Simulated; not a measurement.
C₂H₆F₂Si, SMILES [Si](F)(C)(C)F.

Geometry: B3LYP-D3(BJ)/def2-SVP.

Two levels are set side by side: PBE/def2-SVPD and CAM-B3LYP/def2-SVPD. Energy differences of separate SCF runs at the same geometry; the states with an electron removed or added have multiplicity 2 and 2. Differences are taken from unrounded values.

```
quantity                           CAM-B3LYP
---------------------------------  ---------
vertical ionisation energy (eV)        11.50
vertical singlet–triplet gap (eV)       8.46
```

Question: What does PBE give, and how far is it from CAM-B3LYP? (An estimate is asked for; the answer gives what the named calculation found.)

Answer: 
| quantity | PBE | PBE minus CAM-B3LYP |
|---|---|---|
| vertical ionisation energy (eV) | 10.85 | -0.65 |
| vertical singlet–triplet gap (eV) | 7.57 | -0.88 |
